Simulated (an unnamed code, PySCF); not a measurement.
Positional isomers: azulene hydroxy+boryl. Isolated molecules, 0 K electronic values unless said otherwise. One relaxed conformer stands for each flexible species; it need not be the lowest. Strings in code marks are SMILES. Quantity: electronic energy of isomers of C10H9BO relative to `Bc1c(O)cc2cccccc1-2` (H–B–C–C torsion -180°, C–C–O–H torsion 0°). Level 1: PBE-D3(BJ)/def2-TZVP // PBE0-D3(BJ)/def2-SVP (PySCF). Level 2: frozen-core CCSD(T)/cc-pVDZ // PBE0-D3(BJ)/def2-SVP (unnamed code).

```csv
case,level 1 (kcal/mol),level 2 (kcal/mol)
"`Bc1ccc2ccc(O)ccc1-2` (H–B–C–C torsion 180°, C–C–O–H torsion -180°)",5.3,4.7
"`Bc1cc2cccc-2ccc1O` (H–B–C–C torsion -180°, C–C–O–H torsion 0°)",6.3,6.8
"`Bc1cc2ccc(O)ccc-2c1` (H–B–C–C torsion 0°, C–C–O–H torsion 180°)",10.6,9.8
"`Bc1ccc2cc(O)cc-2cc1` (H–B–C–C torsion 0°, C–C–O–H torsion -180°)",13.1,12.1
"`Bc1cc2cccc(O)cc-2c1` (H–B–C–C torsion 0°, C–C–O–H torsion -180°)",15.7,14.3
"`Bc1cc(O)ccc2cccc1-2` (H–B–C–C torsion 179°, C–C–O–H torsion 0°)",17.2,15.7
"`Bc1c(O)cccc2cccc1-2` (H–B–C–C torsion 91°, C–C–O–H torsion -180°)",22.5,withheld
```

Q: Fit level 2 = a + b·x to the 6 complete rows by least squares, with x = level 1 in kcal/mol. Give a, b and the rms residual, and predict the withheld value.

A: Means of the 6 rows: x̄ = 11.367, ȳ = 10.567 kcal/mol. Σ(x − x̄)² = 118.87 and Σ(x − x̄)(y − ȳ) = 104.04, so b = 0.875 and a = ȳ − b·x̄ = 0.62 kcal/mol. The rms residual is 0.36 kcal/mol. At x = 22.5 the line gives 20.3 kcal/mol, outside the range of the fitted rows. The run for `Bc1c(O)cccc2cccc1-2` (H–B–C–C torsion 91°, C–C–O–H torsion -180°) gave 19.8 kcal/mol, so the line is off by 0.5 kcal/mol, within twice the rms residual.

Codes: unnamed code, PySCF.
